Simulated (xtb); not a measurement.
xtb input (GFN2-xTB):

```bash
xtb mol.xyz --gfn 2 --sp --chrg 2 --uhf 0
```
mol.xyz:
```
8

C     -0.00057125    -0.00152538     0.99189986
C      0.00057125     0.00152538    -0.99189986
H      1.07530683     0.00252215     1.13366731
H     -0.54232627     0.92793247     1.13415883
H     -0.53493815    -0.93568192     1.13129715
H      0.53493815     0.93568192    -1.13129715
H     -1.07530683    -0.00252215    -1.13366731
H      0.54232627    -0.92793247    -1.13415883
```

End of the output:

```
         :::::::::::::::::::::::::::::::::::::::::::::::::::::
         ::                     SUMMARY                     ::
         :::::::::::::::::::::::::::::::::::::::::::::::::::::
         :: total energy              -5.870071703277 Eh    ::
         :: gradient norm              0.085953390314 Eh/a0 ::
         :: HOMO-LUMO gap              0.053359482545 eV    ::
         ::.................................................::
         :: SCC energy                -5.975437760831 Eh    ::
         :: -> isotropic ES            0.478279837324 Eh    ::
         :: -> anisotropic ES         -0.044834163051 Eh    ::
         :: -> anisotropic XC          0.013903200916 Eh    ::
         :: -> dispersion             -0.001048700513 Eh    ::
         :: repulsion energy           0.105366057554 Eh    ::
         :: add. restraining           0.000000000000 Eh    ::
         :: total charge               2.000000000286 e     ::
         :::::::::::::::::::::::::::::::::::::::::::::::::::::

           -------------------------------------------------
          |                Property Printout                |
           -------------------------------------------------

    * Orbital Energies and Occupations

         #    Occupation            Energy/Eh            Energy/eV
      -------------------------------------------------------------
         1        2.0000           -1.1508509             -31.3162
         2        2.0000           -1.1044010             -30.0523
         3        2.0000           -1.0287977             -27.9950
         4        2.0000           -1.0287976             -27.9950
         5        1.6364           -0.9904939             -26.9527
         6        1.6364           -0.9904939             -26.9527 (HOMO)
         7        0.7272           -0.9885329             -26.8994 (LUMO)
         8                         -0.7726929             -21.0260
         9                         -0.4049167             -11.0183
        10                         -0.3520760              -9.5805
        11                         -0.2484351              -6.7603
        12                         -0.2484351              -6.7603
        13                         -0.2388088              -6.4983
        14                         -0.2388088              -6.4983
      -------------------------------------------------------------
Note: The following floating-point exceptions are signalling: IEEE_DENORMAL
normal termination of xtb
                  HL-Gap            0.0019609 Eh            0.0534 eV
             Fermi-level           -0.9890648 Eh          -26.9138 eV

     #   Z          covCN         q      C6AA      α(0)
     1   6 C        3.299    -0.000    26.264     8.207
     2   6 C        3.299    -0.000    26.264     8.207
     3   1 H        0.925     0.333     0.618     1.229
     4   1 H        0.925     0.333     0.618     1.229
     5   1 H        0.925     0.333     0.618     1.229
     6   1 H        0.925     0.333     0.618     1.229
     7   1 H        0.925     0.333     0.618     1.229
     8   1 H        0.925     0.333     0.618     1.229

 Mol. C6AA /au·bohr⁶  :        223.804844
 Mol. C8AA /au·bohr⁸  :       5111.832486
 Mol. α(0) /au        :         23.787918

Wiberg/Mayer (AO) data.
largest (>0.10) Wiberg bond orders for each atom

 ---------------------------------------------------------------------------
     #   Z sym  total        # sym  WBO       # sym  WBO       # sym  WBO
 ---------------------------------------------------------------------------
     1   6 C    2.805 --     3 H    0.784     5 H    0.784     4 H    0.784
                             2 C    0.407
     2   6 C    2.805 --     7 H    0.784     6 H    0.784     8 H    0.784
                             1 C    0.407
     3   1 H    0.801 --     1 C    0.784
     4   1 H    0.801 --     1 C    0.784
     5   1 H    0.801 --     1 C    0.784
     6   1 H    0.801 --     2 C    0.784
     7   1 H    0.801 --     2 C    0.784
     8   1 H    0.801 --     2 C    0.784
 ---------------------------------------------------------------------------

Topologies differ in total number of bonds
Writing topology from bond orders to xtbtopo.mol

molecular dipole:
                 x           y           z       tot (Debye)
 q only:       -0.000      -0.000       0.000
   full:       -0.000      -0.000       0.000       0.000
molecular quadrupole (traceless):
                xx          xy          yy          xz          yz          zz
 q only:       -2.517       0.000      -2.517      -0.004      -0.012       5.034
  q+dip:       -2.350       0.000      -2.350      -0.004      -0.011       4.700
   full:       -3.199       0.000      -3.199      -0.006      -0.015       6.397

           -------------------------------------------------
          | TOTAL ENERGY               -5.870071703277 Eh   |
          | GRADIENT NORM               0.085953390314 Eh/α |
          | HOMO-LUMO GAP               0.053359482545 eV   |
           -------------------------------------------------

------------------------------------------------------------------------
------------------------------------------------------------------------
 total:
 SCF:
```

This state (charge 2, singlet) is run at the relaxed geometry of the species with charge 1 and multiplicity 2.
